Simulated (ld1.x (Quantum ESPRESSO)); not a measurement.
**Plane-wave convergence, RRKJ potential for nickel (Ni)**

nickel, norm-conserving RRKJ (Kleinman–Bylander form), made with ld1.x (Quantum ESPRESSO) 7.5 (PBEsol, scalar-relativistic). Core [Ne], reference 3s2 3p6 3d8 4s2 4p0. Waves: 3p (bound): rc 0.65 bohr; 3d (bound): rc 1.05 bohr; 3s (bound): rc 1.15 bohr. Local part: the s channel. Core correction: none. rho0 = 0.001.

Occupied shells without a wave of their own: 4s. They enter only through the test configuration that unscreens the potential.

The pseudo-atom Hamiltonian at the reference potential is diagonalised in spherical Bessel functions j_l(qr) that vanish at 20 bohr, with q² up to the cutoff. All-electron valence levels (Ry): 3p -5.2371, 4p -0.0876, 3d -0.6542, 3s -8.1420, 4s -0.4162.

Q: How do the lowest levels (Ry) of each channel move with the cutoff, and are there ghosts?

A:

```
cutoff (Ry)     p #1     p #2     d #1     s #1     s #2    s #3    f #1  Σ f·Δε (mRy)
          8  -1.5219  -0.0013   0.0636  -6.9341  -0.2986  0.0163  0.1135       30799.5
         25  -4.2543  -0.0573   0.0627  -8.0624  -0.4629  0.0029  0.1135       11812.8
         50  -5.0825  -0.0860   0.0549  -8.1184  -0.4708  0.0023  0.1135        6653.4
        100  -5.1375  -0.0895  -0.5050  -8.1394  -0.4732  0.0021  0.1135        1796.9
        180  -5.2093  -0.0925  -0.6539  -8.1419  -0.4733  0.0021  0.1135         170.0
        400  -5.2372  -0.0934  -0.6542  -8.1420  -0.4733  0.0021  0.1135           0.0
```

Result: no extra level below or beside the all-electron valence levels (p, d, s, f tested); 10 mRy is reached at 300 Ry and 1 mRy at over 300 Ry.

The potential misses its own reference levels by up to 0.8 eV. Its largest configuration-test error is -5166 meV.

Cost: the calculation behind this took 2.4 s (wall time) on one thread (processor not recorded).
